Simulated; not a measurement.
Computed with an electronic-structure code on PBE0-D4/def2-TZVP structures; ΔE is electronic, products minus reactants. CCSD(T)/CBS is the MP2 limit (def2-TZVPP, def2-QZVPP) plus CCSD(T) − MP2 in def2-TZVPP, frozen cores. Functionals use def2-TZVPP. Scalar relativity is left out up to krypton. One conformer a species, not always the lowest.

Consider the redistribution: `CCB(O)CC` + `Cl[BH][ZnH]` → `CCB(O)BCl` + `C[CH2][ZnH]`.

`CCB(O)CC`:

Cartesian coordinates in Å:
```
C 0.173 2.020 0.059
C -1.015 1.194 -0.425
B -0.877 -0.370 -0.329
O -2.028 -1.059 -0.074
C 0.488 -1.147 -0.513
C 1.199 -1.342 0.833
H 0.323 1.910 1.136
H 0.033 3.085 -0.140
H 1.102 1.717 -0.431
H -1.177 1.399 -1.495
H -1.938 1.516 0.067
H -1.905 -2.012 -0.082
H 0.315 -2.129 -0.971
H 1.155 -0.605 -1.192
H 1.435 -0.385 1.303
H 0.578 -1.904 1.537
H 2.137 -1.889 0.716
```

`Cl[BH][ZnH]`:

```xyz
5

Cl    0.233    1.499   -1.595
B     0.439    0.707   -0.045
Zn   -0.548   -1.085    0.337
H     1.168    1.302    0.696
H    -1.291   -2.423    0.607
```

`CCB(O)BCl`:

```xyz
13

C     1.551   -0.467   -0.694
C     0.673   -0.726    0.532
B    -0.765   -0.120    0.398
O    -1.833   -0.924    0.634
B    -1.063    1.531   -0.023
Cl   -2.722    1.983   -0.386
H     1.149   -0.961   -1.583
H     1.623    0.601   -0.919
H     2.568   -0.838   -0.548
H     1.144   -0.249    1.404
H     0.627   -1.797    0.756
H    -2.672   -0.465    0.512
H    -0.282    2.433   -0.083
```

`C[CH2][ZnH]`:

Cartesian coordinates in Å:
```
C 0.365 -0.659 -0.855
C 0.005 -0.264 0.577
Zn -0.675 1.555 0.803
H -0.496 -0.595 -1.526
H 0.738 -1.687 -0.913
H 1.142 -0.014 -1.275
H 0.880 -0.376 1.228
H -0.746 -0.954 0.979
H -1.214 2.994 0.981
```

```tsv
level	ΔE (kJ/mol)
LC-ωPBE	29.9
CCSD/def2-TZVPP	31.2
```

Q: What does CCSD(T)/CBS give? (An estimate is asked.)

A: The calculation gave: +29.8 kJ/mol. The listed levels differ from it by 0.1, 1.4 kJ/mol.

Largest T1 diagnostic among the species: 0.015.

In def2-TZVPP, CCSD(T) changes the Hartree–Fock value by −8.7 kJ/mol (the triples alone add −1.7 kJ/mol) and MP2 changes it by −11.0 kJ/mol. From PBE to PBE0 (25 % exact exchange), in def2-TZVPP and without D4, ΔE moves by +3.9 kJ/mol.

CCSD(T)/CBS has its own doubt, a few kJ/mol, so smaller differences from it don't rank the levels.

Wall times of runs on species here (5 to 17 atoms): LC-wPBE/def2-TZVPP single point (4 runs), 1.8 to 2.9 s each on 2 to 8 threads; PBE0-D4/def2-TZVPP single point (4 runs), 2 to 2.7 s each on 2 to 8 threads; PBE0-D4/def2-TZVP relaxation (4 runs), 11 to 39 s each on 2 to 8 threads; MP2/def2-QZVPP single point (2 runs), 26 to 28 s each on 4 to 8 threads; PBE0-D4/def2-TZVP vibrational analysis (3 runs), 56 s to 2.8 min each on 2 to 4 threads; CCSD(T)/def2-TZVPP single point (2 runs), 3.5 to 7.4 min each on 4 to 8 threads. They ran on various Arm Neoverse and Intel Xeon processors (where recorded). Some hosts were shared, and the program was a development build.
